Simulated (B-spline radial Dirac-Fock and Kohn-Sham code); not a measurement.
## X-ray form factors of nobelium in several charge states

Model: relativistic Hartree-Fock (Dirac-Fock) wave functions, averaged over the configuration. Program: a radial B-spline solver.

Configurations: No²³⁺ [Xe] 4f14 5d10 6s1; No²⁴⁺ [Xe] 4f14 5d10; No²⁶⁺ [Xe] 4f14 5d8; No²⁸⁺ [Xe] 4f14 5d6; No³¹⁺ [Xe] 4f14 5d3. The first column is f₀ of No²³⁺, the others are differences from it.

```
s (Å⁻¹)   No²³⁺  Δ No²⁴⁺  Δ No²⁶⁺  Δ No²⁸⁺  Δ No³¹⁺
      0  79.000   -1.000   -3.000   -5.000   -8.000
    0.1  78.094   -0.922   -2.838   -4.759   -7.648
    0.2  75.505   -0.714   -2.396   -4.095   -6.671
    0.3  71.577   -0.446   -1.787   -3.159   -5.273
    0.4  66.785   -0.193   -1.148   -2.146   -3.722
    0.5  61.615   -0.013   -0.596   -1.228   -2.265
    0.7  51.677   +0.085   +0.039   -0.044   -0.239
    0.9  43.554   +0.004   +0.148   +0.283   +0.464
    1.1  37.380   -0.048   +0.060   +0.177   +0.366
    1.4  30.540   -0.012   -0.041   -0.063   -0.080
```

Values without a named source are computed, but for edge energies of neutral atoms, which are taken from tables.
